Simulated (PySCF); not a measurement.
Static polarisabilities and like-pair C6 coefficients by linear response at CAM-B3LYP/def2-SVPD (PySCF, frozen core in the response, non-relativistic, gas phase), PBE0-D3(BJ)/def2-SVP geometries, one conformer each; atomic units unless stated.

```tsv
label	species	α	C6
P	`N#CC=C1CCC1` (C6H7N)	75.1	2225
Q	`O=BF` (BFO)	16.4	135.1
R	`C(c1c(cccc1)S)=O` (C7H6OS)	107.9	4019
S	`Cc1ncccc1` (C6H7N)	75.2	2201
T	`O=CC#CC[SiH3]` (C4H6OSi)	82.4	2347
```

**Question.** Estimate the unlike-pair coefficients by the rule C6(AB) = 2·C6(AA)·C6(BB) / [C6(AA)·αB/αA + C6(BB)·αA/αB], and compare with the geometric mean, for PQ, PS, PT, QS, QT, RS, RT and ST.

**Answer.** 
```
pair  combination rule  geometric mean  ratio
  PQ             544.3           548.2  0.993
  PS              2213            2213  1.000
  PT              2280            2285  0.998
  QS             540.9           545.2  0.992
  QT             553.3           562.9  0.983
  RS              2969            2974  0.998
  RT              3071            3071  1.000
  ST              2269            2273  0.998
```

The rule is exact for one-pole polarisabilities and never exceeds the geometric mean; the two meet where both partners have the same effective excitation energy. These unlike-pair values are estimates, not computed integrals.

Time and hardware: 5 timed runs behind this (TDDFT CAM-B3LYP/def2-SVPD; inputs of 3 to 15 atoms) needed 5.1 s to 2.2 min of wall time each (median 38 s), on one thread of Arm Neoverse N1 (where recorded). Some hosts were shared with other jobs, which can slow a run.
